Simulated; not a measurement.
`C[S][Zn][NH2]` + H₂ → `[NH2][ZnH]` + CH₃SH at 500 K and 1 bar (hydrogenolysis of a Zn–S bond).

Gas-phase electronic energies from the program, PBE0-D4/def2-TZVP geometries. CCSD(T)/CBS is the MP2 limit (def2-TZVPP, def2-QZVPP) plus CCSD(T) − MP2 in def2-TZVPP, frozen cores. This one scheme is used for every species. Scalar relativity is left out up to krypton. One conformer a species, not always the lowest.

```json
{"species": "`C[S][Zn][NH2]`", "CCSD(T)/CBS energy (Eh)": "-2271.95901", "H − E (kJ/mol)": "212.1", "S (J/(mol·K))": "413.9"}
{"species": "H₂", "CCSD(T)/CBS energy (Eh)": "-1.17544", "H − E (kJ/mol)": "41.0", "S (J/(mol·K))": "145.5"}
{"species": "`[NH2][ZnH]`", "CCSD(T)/CBS energy (Eh)": "-1834.88092", "H − E (kJ/mol)": "106.3", "S (J/(mol·K))": "294.3"}
{"species": "CH₃SH", "CCSD(T)/CBS energy (Eh)": "-438.22835", "H − E (kJ/mol)": "145.1", "S (J/(mol·K))": "283.7"}
```

H − E and S are ideal-gas, rigid-rotor, harmonic terms from PBE0-D4/def2-TZVP, for one conformer and one mirror image of each species. For small species the MP2-based limit differs from directly extrapolated CCSD(T) by up to some mEh (0.8 for H₂); such offsets cancel only in part. 1 Eh = 2625.50 kJ/mol, R = 8.31446 J/(mol·K).

**Question.** By hand: ΔE, ΔH, ΔS and ΔG.

**Answer.** ΔE = (-1834.88092) + (-438.22835) − (-2271.95901) − (-1.17544) = 0.02518 Eh = 66.1 kJ/mol. Δ(H − E) = 106.3 + 145.1 − 212.1 − 41.0 = -1.7, so ΔH = 64.4 kJ/mol. ΔS = 294.3 + 283.7 − 413.9 − 145.5 = 18.6 J/(mol·K). ΔG = 64.4 − 500 × (18.6)/1000 = 55.1 kJ/mol.

**Question.** By hand: the equilibrium constant, and the temperature at which ΔG would vanish if ΔH and ΔS stayed fixed.

**Answer.** log₁₀ K = −ΔG/(RT ln 10) = -5.8. ΔG = 0 at ΔH/ΔS = 3462 K, far beyond where these terms or the molecules hold.

ΔH outweighs TΔS. A doubt of 5 kJ/mol in ΔE shifts log₁₀ K by 0.5 here. Other conformers and mirror images would add mixing entropy, several J/(mol·K) or more a flexible species. These are equilibria of isolated gas molecules and say nothing of rates. Largest T1 diagnostic: 0.016 (customary marks: 0.02 for closed shells, 0.045 for open ones).

Wall-clock times of runs on species here (2 to 9 atoms): CCSD(T)/def2-TZVPP single point (2 runs), 0.1 to 1.4 s each; PBE0-D4/def2-TZVPP single point (4 runs), 0.05 to 3.1 s each; PBE0-D4/def2-TZVP relaxation (4 runs), 0.15 to 47 s each; CCSD(T)/def2-QZVPP single point (2 runs), 0.15 to 14 s each; PBE0-D4/def2-TZVP vibrational analysis (4 runs), 0.15 s to 2 min each. They ran on 2 to 4 threads of Arm Neoverse V1 or Intel Xeon 6975P-C (where recorded). Some hosts were shared, so the times are rough. The program was a development build.
